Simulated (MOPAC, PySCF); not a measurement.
[Mo(OH)4(CH3)2], neutral singlet in the gas phase. 

Z-matrix (Å, degrees):
```
Mo
O 1 1.8840
H 2 0.9798 1 119.41
O 1 1.8994 2 104.15 3 -173.93
H 4 0.9805 1 116.05 2 -108.84
O 1 1.9596 2 79.98 3 27.28
H 6 0.9772 1 114.63 2 -165.39
O 1 1.9745 2 122.80 3 103.59
H 8 0.9794 1 107.99 2 -69.21
C 1 2.1618 2 88.95 3 -91.02
H 10 1.1042 1 115.80 2 -168.67
H 10 1.1102 11 109.97 1 -117.60
H 10 1.1119 11 109.92 12 -120.12
C 1 2.1875 2 143.13 3 -27.03
H 14 1.1062 1 113.72 2 -21.63
H 14 1.1094 15 109.31 13 91.73
H 14 1.1106 15 110.48 16 118.82
```
Charge 0, spin multiplicity 1.

All levels are single points at this geometry (BP86-D3(BJ)/def2-SVP); Pople sets use spherical d functions. Orbital energies aren't observables, and empty levels follow the basis.

| level | HOMO (eV) | LUMO (eV) | gap (eV) | dipole (D) | vertical IE, Delta-SCF (eV) |
|---|---|---|---|---|---|
| B3LYP-D3(BJ)/def2-TZVP in PySCF | -7.35 | -3.40 | 3.95 | 2.02 | – |
| PBE-D3(BJ)/def2-TZVP in PySCF | -6.17 | -3.92 | 2.24 | 1.84 | – |
| TPSSh-D3(BJ)/def2-TZVP in PySCF | -6.78 | -3.57 | 3.20 | 1.93 | – |
| B3LYP/6-311+G** (LANL2DZ on Mo) in PySCF | -7.50 | -3.79 | 3.71 | 2.26 | – |
| B3LYP/6-31G* (LANL2DZ on Mo) in PySCF | -7.10 | -3.33 | 3.77 | 2.24 | 9.13 |
| B3LYP/LANL2DZ in PySCF | -7.34 | -3.65 | 3.70 | 2.71 | – |
| BP86/6-31G* (LANL2DZ on Mo) in PySCF | -6.00 | -3.91 | 2.09 | 2.09 | – |
| PBE/6-31G* (LANL2DZ on Mo) in PySCF | -5.90 | -3.80 | 2.10 | 2.08 | 8.68 |
| SVWN5/6-31G* (LANL2DZ on Mo) in PySCF | -6.02 | -3.95 | 2.06 | 2.16 | 8.84 |
| HF/6-31G* (LANL2DZ on Mo) in PySCF | -10.86 | 0.38 | 11.25 | 3.15 | – |
| AM1 in MOPAC | -10.81 | -1.39 | 9.42 | 2.19 | – |
| PM6 in MOPAC | -9.50 | 0.41 | 9.92 | 2.14 | – |
| PM7 in MOPAC | -9.82 | -0.02 | 9.80 | 2.97 | – |
